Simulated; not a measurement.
Lr3+, configuration [Rn] 5f14. All-electron calculation, non-relativistic Kohn-Sham, LDA (Slater exchange, Perdew-Wang correlation), spin-polarised, spherical densities, point nucleus; relativity is left out, which matters for an element this heavy. Program: a radial shooting solver on a logarithmic mesh with Libxc functionals.

X-ray form factor f0, the Fourier transform of the density (f0(0) = 100):

sin(theta)/lambda (1/angstrom),f0 (electrons)
0.05,99.112
0.1,96.586
0.15,92.794
0.2,88.214
0.25,83.307
0.3,78.425
0.4,69.495
0.5,61.992
0.6,55.740
0.8,46.074
1,39.228
1.25,33.080
1.5,28.142
2,20.137

The calculation behind this took 0.32 s of wall time on one thread (processor not recorded).
